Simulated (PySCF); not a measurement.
**A computed series [M(MeCN)]2+**

Computed with PySCF 2.14.0, PBE0, def2-SVP on the ligands, density fitting, scalar-relativistic core potentials, no spin-orbit coupling, vacuum. Each member is relaxed from one template within its symmetry. Distances are means of the shortest metal–ligand contacts, charges and spins Mulliken's; removal energies are rigid, with the ligand's formal charge and no counterpoise, so too large; for an anion taken off a cation in vacuum most of it is the attraction of opposite charges, and multiply charged cations can part far more cheaply with an electron moved from ligand to metal. lcecp potentials hold a fixed number of 4f electrons in the core, out of states, spins and gaps. Ligands: MeCN acetonitrile.

```
metal      basis on the metal  point group  M–MeCN (Å)  charge on M (e)  removal of one MeCN (eV)  strongest infrared band, degenerate modes summed (cm⁻¹)  unstable modes (below −25 cm⁻¹)
   La  lcecp-0-SVP with ECP47          C3v       2.561             1.75                      2.85                                                        –                                0
   Nd  lcecp-0-SVP with ECP50          C3v       2.496             1.73                      3.01                                                     2360                                0
   Eu  lcecp-0-SVP with ECP53          C3v       2.446             1.72                      3.12                                                        –                                0
   Dy  lcecp-0-SVP with ECP56          C3v       2.407             1.71                      3.23                                                        –                                0
   Pb     def2-SVP with ECP60          C3v       2.289             1.62                      3.97                                                        –                                0
```

Q: What does the calculation give for Yb, lcecp-0-SVP with ECP60?

A: point group: C3v, M–MeCN (Å): 2.367, charge on M (e): 1.70, removal of one MeCN (eV): 3.34, unstable modes (below −25 cm⁻¹): 0.
```xyz
7

Yb    0.0000    0.0000   -0.5281
N     0.0000    0.0000    1.8391
C    -0.0001    0.0000    3.0022
C    -0.0001    0.0000    4.4363
H    -1.0394    0.0000    4.8059
H     0.5196   -0.9001    4.8059
H     0.5196    0.9001    4.8059
```

From La to Yb the M–MeCN distance shrinks by 0.19 Å, the lanthanide contraction, and the energy to remove one MeCN rises by 0.49 eV.

One start shape was tried for each, so a minimum needn't be the lowest isomer. Oxidation states forced by the potential, rare, strongly oxidising or of another configuration in reality: [La(MeCN)]2+, [Nd(MeCN)]2+, [Dy(MeCN)]2+.

Time and hardware: 24 timed runs behind this (inputs of 7 atoms) needed 0.1 to 41 s of wall time each (median 9.8 s), on 2 threads of various AMD EPYC, Arm Neoverse and Intel Xeon processors. The hosts were shared with other jobs, which can slow a run.
